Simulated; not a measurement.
Relaxation of trans-[CoF2(acac)2]- (C₁₀H₁₄CoF₂O₄⁻) with RKS r2SCAN-D4/def2-SVP.

```sh
$ dft run in.yaml --threads 2 --pin off --events-out ev --progress --plain --max-ram 32768MiB --backend cuda --devices 0, --max-vram 18GiB
```

```yaml
crystal:
  periodic: [false, false, false]
  atoms:
    - {symbol: C, position_ang: [2.671610, 0.892620, -0.003820]}
    - {symbol: C, position_ang: [4.150900, 0.532800, -0.005310]}
    - {symbol: C, position_ang: [2.318180, 2.243990, -0.001280]}
    - {symbol: C, position_ang: [0.979890, 2.644170, 0.001070]}
    - {symbol: C, position_ang: [0.673640, 4.135640, 0.004620]}
    - {symbol: C, position_ang: [-2.674420, -0.893100, 0.001820]}
    - {symbol: C, position_ang: [-4.155140, -0.540170, 0.005260]}
    - {symbol: C, position_ang: [-2.317170, -2.243570, 0.001590]}
    - {symbol: C, position_ang: [-0.978120, -2.640930, -0.001970]}
    - {symbol: C, position_ang: [-0.667780, -4.131500, -0.002370]}
    - {symbol: Co, position_ang: [-0.001540, 0.002680, -0.001730]}
    - {symbol: F, position_ang: [0.000010, -0.000430, 1.794820]}
    - {symbol: F, position_ang: [-0.003380, 0.006170, -1.798420]}
    - {symbol: O, position_ang: [1.874210, -0.077220, -0.004290]}
    - {symbol: O, position_ang: [-0.017590, 1.881620, 0.001210]}
    - {symbol: O, position_ang: [-1.880180, 0.079360, -0.000060]}
    - {symbol: O, position_ang: [0.017310, -1.876090, -0.005140]}
    - {symbol: H, position_ang: [4.777200, 1.420450, -0.019360]}
    - {symbol: H, position_ang: [4.372080, -0.057170, 0.881720]}
    - {symbol: H, position_ang: [4.365210, -0.080860, -0.877770]}
    - {symbol: H, position_ang: [3.094950, 2.994170, -0.000710]}
    - {symbol: H, position_ang: [1.583530, 4.729020, 0.015320]}
    - {symbol: H, position_ang: [0.072000, 4.372440, 0.879700]}
    - {symbol: H, position_ang: [0.088580, 4.378990, -0.879940]}
    - {symbol: H, position_ang: [-4.776510, -1.431230, -0.007090]}
    - {symbol: H, position_ang: [-4.377110, 0.048320, 0.893160]}
    - {symbol: H, position_ang: [-4.375890, 0.072430, -0.866300]}
    - {symbol: H, position_ang: [-3.091740, -2.996080, 0.003570]}
    - {symbol: H, position_ang: [-1.575740, -4.728060, 0.004450]}
    - {symbol: H, position_ang: [-0.067340, -4.368450, 0.873430]}
    - {symbol: H, position_ang: [-0.079660, -4.370030, -0.886190]}
basis:
  gaussian: {orbitals: def2-SVP}
total_charge: -1
hamiltonian: {xc: r2scan, dispersion: d4}
scf: {lower_state_search: "off"}
output: {orbitals: {seedname: orbitals}}
relax: {f_tol: 0.03, max_steps: 70}
```

Run time 71 s (2 threads of AMD EPYC 7R13 on a shared host and a share (18 GiB) of an NVIDIA H100 80GB HBM3), peak host memory 1 GiB.

Positions (Å) and forces (eV/Å) at steps 1, 2, 3, 4, 7, 10, 11, 12, 13 of 16:

```xyz
31
step=1 energy=-61817.4881 eV
C     2.672    0.893   -0.004    0.381   -0.230   -0.006
C     4.151    0.533   -0.005   -0.670    0.160   -0.002
C     2.318    2.244   -0.001   -0.049   -0.054   -0.001
C     0.980    2.644    0.001   -0.220    0.397    0.013
C     0.674    4.136    0.005    0.129   -0.676   -0.004
C    -2.674   -0.893    0.002   -0.374    0.225   -0.003
C    -4.155   -0.540    0.005    0.664   -0.149   -0.002
C    -2.317   -2.244    0.002    0.050    0.047    0.000
C    -0.978   -2.641   -0.002    0.210   -0.396    0.005
C    -0.668   -4.131   -0.002   -0.133    0.675   -0.004
Co   -0.002    0.003   -0.002   -0.017   -0.003   -0.010
F     0.000    0.000    1.795    0.000   -0.001    0.465
F    -0.003    0.006   -1.798    0.000    0.001   -0.462
O     1.874   -0.077   -0.004    0.294   -0.469    0.001
O    -0.018    1.882    0.001   -0.461    0.295    0.001
O    -1.880    0.079    0.000   -0.274    0.469    0.002
O     0.017   -1.876   -0.005    0.467   -0.289    0.000
H     4.777    1.420   -0.019    0.292    0.327   -0.004
H     4.372   -0.057    0.882    0.113   -0.291    0.351
H     4.365   -0.081   -0.878    0.107   -0.299   -0.342
H     3.095    2.994   -0.001    0.310    0.300    0.000
H     1.584    4.729    0.015    0.341    0.283    0.002
H     0.072    4.372    0.880   -0.294    0.114    0.343
H     0.089    4.379   -0.880   -0.287    0.122   -0.348
H    -4.777   -1.431   -0.007   -0.293   -0.328   -0.003
H    -4.377    0.048    0.893   -0.111    0.290    0.350
H    -4.376    0.072   -0.866   -0.109    0.300   -0.343
H    -3.092   -2.996    0.004   -0.311   -0.298    0.001
H    -1.576   -4.728    0.004   -0.337   -0.281    0.002
H    -0.067   -4.368    0.873    0.294   -0.118    0.345
H    -0.080   -4.370   -0.886    0.288   -0.121   -0.347
31
step=2 energy=-61817.5868 eV
C     2.671    0.875   -0.004    0.150   -0.007    0.006
C     4.145    0.506   -0.005   -0.264    0.108   -0.004
C     2.307    2.233   -0.001   -0.040   -0.041    0.002
C     0.961    2.643    0.003   -0.002    0.156   -0.012
C     0.644    4.129    0.004    0.097   -0.268    0.005
C    -2.673   -0.875    0.002   -0.148    0.004    0.005
C    -4.148   -0.510    0.006    0.261   -0.105   -0.003
C    -2.306   -2.233    0.002    0.040    0.037    0.000
C    -0.960   -2.641   -0.002   -0.001   -0.154   -0.005
C    -0.640   -4.127   -0.003   -0.098    0.268    0.002
Co   -0.001    0.002   -0.002   -0.016    0.001   -0.003
F     0.001   -0.002    1.805    0.000   -0.001    0.236
F    -0.002    0.005   -1.809    0.000    0.000   -0.234
O     1.880   -0.103   -0.004    0.152   -0.226   -0.001
O    -0.043    1.886    0.002   -0.219    0.147    0.004
O    -1.884    0.104    0.000   -0.134    0.224   -0.001
O     0.043   -1.883   -0.005    0.223   -0.147    0.001
H     4.791    1.391   -0.018    0.103    0.072    0.000
H     4.364   -0.096    0.887    0.029   -0.083    0.091
H     4.357   -0.119   -0.882    0.029   -0.085   -0.089
H     3.089    2.990   -0.001    0.087    0.085    0.000
H     1.551    4.743    0.014    0.075    0.100    0.000
H     0.030    4.364    0.883   -0.084    0.031    0.089
H     0.046    4.369   -0.886   -0.081    0.030   -0.090
H    -4.790   -1.397   -0.006   -0.103   -0.071    0.000
H    -4.366    0.091    0.899   -0.028    0.082    0.091
H    -4.365    0.115   -0.870   -0.028    0.085   -0.089
H    -3.087   -2.991    0.004   -0.088   -0.083    0.000
H    -1.546   -4.743    0.003   -0.076   -0.100    0.000
H    -0.028   -4.362    0.877    0.083   -0.032    0.089
H    -0.040   -4.363   -0.892    0.081   -0.031   -0.090
31
step=3 energy=-61817.6045 eV
C     2.670    0.865   -0.003   -0.003    0.048   -0.017
C     4.140    0.500   -0.004    0.000    0.003    0.007
C     2.298    2.224   -0.001   -0.018   -0.018   -0.004
C     0.951    2.641    0.000    0.050   -0.001    0.029
C     0.634    4.123    0.004    0.003    0.000   -0.011
C    -2.671   -0.865    0.002   -0.001   -0.050   -0.010
C    -4.141   -0.501    0.006    0.000   -0.003    0.004
C    -2.297   -2.224    0.001    0.019    0.017   -0.001
C    -0.951   -2.641   -0.003   -0.048    0.003    0.013
C    -0.633   -4.122   -0.003   -0.003    0.001   -0.005
Co    0.000    0.000   -0.002   -0.010    0.003   -0.001
F     0.001   -0.003    1.815    0.000    0.000    0.019
F    -0.001    0.004   -1.819    0.000    0.000   -0.018
O     1.887   -0.121   -0.004    0.051   -0.023    0.004
O    -0.060    1.891    0.001   -0.020    0.044   -0.007
O    -1.888    0.121    0.000   -0.039    0.022    0.003
O     0.060   -1.890   -0.005    0.021   -0.047   -0.004
H     4.800    1.379   -0.017   -0.014   -0.013    0.001
H     4.358   -0.110    0.887    0.003    0.004   -0.008
H     4.352   -0.132   -0.883    0.000    0.006    0.008
H     3.083    2.984   -0.001   -0.012   -0.011    0.000
H     1.536    4.753    0.013   -0.014   -0.014   -0.001
H     0.014    4.354    0.884    0.006   -0.002   -0.008
H     0.029    4.361   -0.886    0.004    0.005    0.008
H    -4.800   -1.381   -0.004    0.015    0.014    0.001
H    -4.357    0.108    0.899   -0.002   -0.004   -0.009
H    -4.356    0.131   -0.871   -0.001   -0.006    0.008
H    -3.082   -2.985    0.003    0.012    0.012    0.000
H    -1.534   -4.753    0.003    0.014    0.014    0.000
H    -0.015   -4.356    0.878   -0.006    0.000   -0.008
H    -0.026   -4.358   -0.892   -0.004   -0.003    0.008
31
step=4 energy=-61817.6049 eV
C     2.671    0.865   -0.005   -0.007    0.005    0.030
C     4.141    0.502   -0.003    0.009    0.000   -0.011
C     2.297    2.224   -0.001   -0.004   -0.003    0.004
C     0.951    2.642    0.004    0.006   -0.006   -0.044
C     0.636    4.123    0.002    0.000    0.008    0.015
C    -2.671   -0.865    0.001    0.005   -0.006    0.018
C    -4.142   -0.503    0.008   -0.008    0.000   -0.006
C    -2.297   -2.224    0.001    0.003    0.003    0.001
C    -0.951   -2.641   -0.001   -0.005    0.006   -0.020
C    -0.636   -4.123   -0.005   -0.001   -0.008    0.007
Co    0.000    0.000   -0.002   -0.004    0.001    0.001
F     0.001   -0.004    1.816    0.000   -0.001   -0.007
F    -0.001    0.004   -1.820    0.000    0.000    0.008
O     1.890   -0.123   -0.004    0.007   -0.006   -0.006
O    -0.061    1.893    0.002   -0.005    0.004    0.011
O    -1.890    0.123    0.000   -0.002    0.006   -0.004
O     0.061   -1.893   -0.005    0.005   -0.005    0.004
H     4.799    1.383   -0.014    0.000   -0.002    0.000
H     4.360   -0.108    0.888   -0.005    0.005   -0.004
H     4.356   -0.128   -0.881    0.002    0.003    0.002
H     3.082    2.983   -0.001   -0.002   -0.002    0.001
H     1.539    4.752    0.010   -0.002    0.000    0.001
H     0.017    4.359    0.882    0.002    0.004   -0.002
H     0.031    4.361   -0.887    0.005   -0.007    0.004
H    -4.799   -1.384   -0.002    0.000    0.001    0.000
H    -4.357    0.106    0.900    0.004   -0.004   -0.003
H    -4.359    0.128   -0.869   -0.001   -0.003    0.003
H    -3.081   -2.983    0.003    0.002    0.002    0.000
H    -1.538   -4.751    0.001    0.002    0.000    0.000
H    -0.018   -4.360    0.876   -0.003   -0.001   -0.003
H    -0.029   -4.359   -0.893   -0.004    0.004    0.003
31
step=7 energy=-61817.6052 eV
C     2.671    0.865    0.000   -0.003   -0.003   -0.002
C     4.142    0.504   -0.004    0.002    0.000    0.000
C     2.296    2.223   -0.003   -0.001    0.001    0.000
C     0.951    2.642    0.004    0.000   -0.001    0.000
C     0.638    4.124    0.002   -0.001    0.000   -0.001
C    -2.671   -0.865   -0.001    0.000    0.000    0.002
C    -4.142   -0.505    0.008    0.000    0.001    0.000
C    -2.296   -2.223    0.003   -0.001    0.001    0.000
C    -0.951   -2.641   -0.005    0.003    0.003    0.002
C    -0.637   -4.123   -0.003    0.000   -0.002    0.000
Co    0.000    0.000   -0.002   -0.001    0.001    0.000
F    -0.014   -0.018    1.815   -0.001   -0.002   -0.003
F     0.013    0.019   -1.820    0.002    0.001    0.003
O     1.890   -0.123    0.006    0.002    0.001    0.004
O    -0.062    1.894    0.011    0.000    0.000    0.003
O    -1.891    0.123   -0.010    0.000    0.000   -0.003
O     0.062   -1.893   -0.016   -0.001   -0.002   -0.004
H     4.798    1.385   -0.012    0.000    0.000    0.000
H     4.362   -0.111    0.883    0.000    0.000    0.000
H     4.355   -0.121   -0.886    0.000    0.000    0.000
H     3.081    2.983   -0.009    0.000    0.000    0.000
H     1.541    4.751    0.013    0.000    0.000    0.000
H     0.015    4.361    0.879    0.000    0.000    0.000
H     0.037    4.362   -0.891    0.000    0.000    0.000
H    -4.798   -1.387   -0.003    0.000    0.000    0.000
H    -4.358    0.100    0.904    0.000    0.000    0.000
H    -4.362    0.129   -0.866    0.000    0.000    0.000
H    -3.081   -2.983    0.012    0.000    0.000    0.000
H    -1.540   -4.751   -0.001    0.000    0.000    0.000
H    -0.024   -4.359    0.881    0.000    0.000    0.000
H    -0.026   -4.362   -0.888    0.000    0.000    0.000
31
step=10 energy=-61817.6065 eV
C     2.672    0.860    0.021    0.097    0.113    0.077
C     4.152    0.521    0.014   -0.088   -0.005   -0.031
C     2.288    2.218   -0.018    0.027   -0.059    0.002
C     0.942    2.631    0.026    0.021    0.025   -0.148
C     0.623    4.113   -0.009    0.020    0.009    0.048
C    -2.661   -0.857   -0.019   -0.004   -0.006    0.074
C    -4.131   -0.489    0.018   -0.027   -0.021   -0.017
C    -2.291   -2.216    0.023    0.058   -0.030    0.006
C    -0.947   -2.643   -0.027   -0.119   -0.077   -0.043
C    -0.655   -4.133   -0.019   -0.004    0.079    0.010
Co    0.010   -0.011   -0.006    0.013   -0.011    0.006
F    -0.111   -0.136    1.802   -0.016   -0.006    0.037
F     0.136    0.109   -1.813    0.005    0.020   -0.036
O     1.901   -0.134    0.080    0.014    0.023    0.000
O    -0.066    1.878    0.083    0.053    0.064    0.051
O    -1.875    0.126   -0.087   -0.085   -0.068   -0.036
O     0.071   -1.904   -0.095   -0.025   -0.026   -0.010
H     4.791    1.416   -0.007   -0.015   -0.032    0.000
H     4.390   -0.081    0.906   -0.012    0.008   -0.019
H     4.369   -0.106   -0.866    0.010   -0.003    0.012
H     3.070    2.980   -0.069   -0.041   -0.034    0.002
H     1.524    4.745   -0.068   -0.084   -0.064    0.012
H     0.050    4.373    0.898    0.012    0.025   -0.043
H    -0.031    4.319   -0.874    0.036   -0.020    0.050
H    -4.792   -1.369    0.087    0.079    0.100   -0.012
H    -4.310    0.176    0.881    0.007   -0.043   -0.063
H    -4.377    0.088   -0.890   -0.011   -0.021    0.057
H    -3.078   -2.973    0.081    0.038    0.041   -0.001
H    -1.569   -4.744    0.020    0.042    0.021    0.000
H    -0.018   -4.366    0.850    0.005   -0.011   -0.009
H    -0.077   -4.393   -0.921   -0.006    0.009    0.024
31
step=11 energy=-61817.6084 eV
C     2.671    0.860    0.027    0.091    0.094    0.064
C     4.152    0.521    0.016   -0.086   -0.002   -0.024
C     2.287    2.217   -0.022    0.027   -0.060    0.001
C     0.942    2.630    0.029    0.009    0.019   -0.138
C     0.622    4.112   -0.009    0.015    0.031    0.040
C    -2.660   -0.857   -0.023    0.007    0.014    0.066
C    -4.130   -0.488    0.019   -0.057   -0.012   -0.010
C    -2.290   -2.215    0.028    0.060   -0.031    0.007
C    -0.946   -2.643   -0.033   -0.100   -0.069   -0.033
C    -0.655   -4.133   -0.021   -0.005    0.070    0.001
Co    0.010   -0.011   -0.006    0.019   -0.015    0.006
F    -0.138   -0.162    1.799   -0.015   -0.005    0.008
F     0.163    0.135   -1.811    0.004    0.019   -0.006
O     1.901   -0.135    0.099    0.011    0.048    0.003
O    -0.067    1.878    0.100    0.072    0.064    0.051
O    -1.875    0.126   -0.107   -0.091   -0.095   -0.035
O     0.071   -1.905   -0.114   -0.053   -0.023   -0.012
H     4.790    1.417   -0.010   -0.015   -0.035    0.000
H     4.394   -0.078    0.909   -0.013    0.009   -0.021
H     4.367   -0.108   -0.863    0.007   -0.002    0.012
H     3.069    2.979   -0.084   -0.051   -0.043    0.003
H     1.523    4.744   -0.084   -0.110   -0.081    0.016
H     0.060    4.377    0.903    0.025    0.018   -0.068
H    -0.043    4.313   -0.868    0.055   -0.022    0.074
H    -4.791   -1.368    0.104    0.101    0.133   -0.017
H    -4.302    0.190    0.875    0.010   -0.068   -0.094
H    -4.383    0.077   -0.897   -0.004   -0.038    0.089
H    -3.077   -2.972    0.099    0.050    0.053   -0.002
H    -1.570   -4.743    0.028    0.051    0.025   -0.001
H    -0.012   -4.362    0.844    0.000   -0.008   -0.014
H    -0.084   -4.397   -0.927   -0.013    0.012    0.035
31
step=12 energy=-61817.6057 eV rejected
C     2.668    0.859    0.060   -0.022   -0.072   -0.001
C     4.144    0.512    0.024   -0.037    0.009    0.017
C     2.284    2.213   -0.049    0.004   -0.066   -0.007
C     0.941    2.629    0.044   -0.123   -0.067    0.013
C     0.621    4.110   -0.007   -0.031    0.176   -0.016
C    -2.658   -0.857   -0.043    0.115    0.168   -0.026
C    -4.127   -0.487    0.017   -0.244    0.052    0.027
C    -2.285   -2.212    0.058    0.066   -0.006    0.007
C    -0.945   -2.639   -0.063    0.085    0.044   -0.010
C    -0.646   -4.125   -0.027   -0.002   -0.026   -0.036
Co    0.007   -0.008   -0.009    0.039   -0.028    0.003
F    -0.282   -0.292    1.781    0.044    0.048   -0.287
F     0.300    0.272   -1.798   -0.049   -0.041    0.289
O     1.898   -0.134    0.200    0.013    0.250   -0.016
O    -0.067    1.880    0.194    0.247    0.079   -0.010
O    -1.878    0.127   -0.208   -0.131   -0.312    0.022
O     0.070   -1.901   -0.218   -0.287   -0.037    0.023
H     4.787    1.404   -0.031   -0.019   -0.043    0.001
H     4.403   -0.074    0.922   -0.014    0.015   -0.031
H     4.338   -0.133   -0.848   -0.011    0.010    0.015
H     3.066    2.973   -0.170   -0.124   -0.116    0.015
H     1.522    4.741   -0.147   -0.251   -0.169    0.042
H     0.107    4.402    0.933    0.102   -0.043   -0.218
H    -0.093    4.290   -0.837    0.169   -0.027    0.204
H    -4.787   -1.366    0.175    0.221    0.309   -0.058
H    -4.274    0.245    0.842    0.022   -0.221   -0.259
H    -4.412    0.025   -0.928    0.057   -0.131    0.280
H    -3.070   -2.968    0.193    0.143    0.142   -0.022
H    -1.557   -4.739    0.070    0.110    0.059   -0.008
H     0.031   -4.332    0.820   -0.043    0.010   -0.057
H    -0.106   -4.411   -0.949   -0.050    0.033    0.102
31
step=13 energy=-61817.6201 eV
C     2.668    0.859    0.042    0.014    0.007    0.010
C     4.143    0.510    0.014   -0.025    0.001    0.001
C     2.285    2.214   -0.038    0.004   -0.030   -0.003
C     0.942    2.630    0.037   -0.024   -0.004   -0.038
C     0.623    4.111   -0.006    0.001    0.045    0.011
C    -2.659   -0.857   -0.033    0.020    0.039    0.020
C    -4.128   -0.489    0.015   -0.067    0.004    0.001
C    -2.286   -2.212    0.046    0.027   -0.011    0.005
C    -0.945   -2.639   -0.046   -0.008   -0.006   -0.004
C    -0.644   -4.124   -0.020   -0.002    0.010   -0.010
Co    0.006   -0.007   -0.006    0.009   -0.002    0.000
F    -0.213   -0.224    1.787   -0.010   -0.008   -0.019
F     0.225    0.207   -1.799    0.012    0.014    0.023
O     1.895   -0.131    0.151    0.003    0.060    0.010
O    -0.066    1.881    0.151    0.069    0.027    0.021
O    -1.879    0.126   -0.159   -0.042   -0.085   -0.018
O     0.068   -1.898   -0.166   -0.065   -0.008   -0.014
H     4.789    1.399   -0.024   -0.009   -0.021   -0.001
H     4.390   -0.089    0.905   -0.006    0.005   -0.012
H     4.342   -0.125   -0.865   -0.002    0.001    0.004
H     3.066    2.973   -0.130   -0.027   -0.022   -0.004
H     1.523    4.741   -0.090   -0.079   -0.056    0.010
H     0.065    4.386    0.906    0.027   -0.003   -0.059
H    -0.045    4.306   -0.863    0.046   -0.012    0.058
H    -4.788   -1.368    0.110    0.072    0.097   -0.012
H    -4.296    0.192    0.869    0.009   -0.060   -0.075
H    -4.391    0.071   -0.900    0.009   -0.038    0.076
H    -3.069   -2.968    0.149    0.027    0.029    0.000
H    -1.553   -4.741    0.042    0.037    0.018    0.000
H     0.006   -4.340    0.844   -0.006    0.001   -0.011
H    -0.075   -4.395   -0.925   -0.013    0.010    0.029
```

The restricted singlet is unstable towards broken spin symmetry in Hartree–Fock (as tested in another run); at r2SCAN-D4/def2-SVP this wasn't settled.
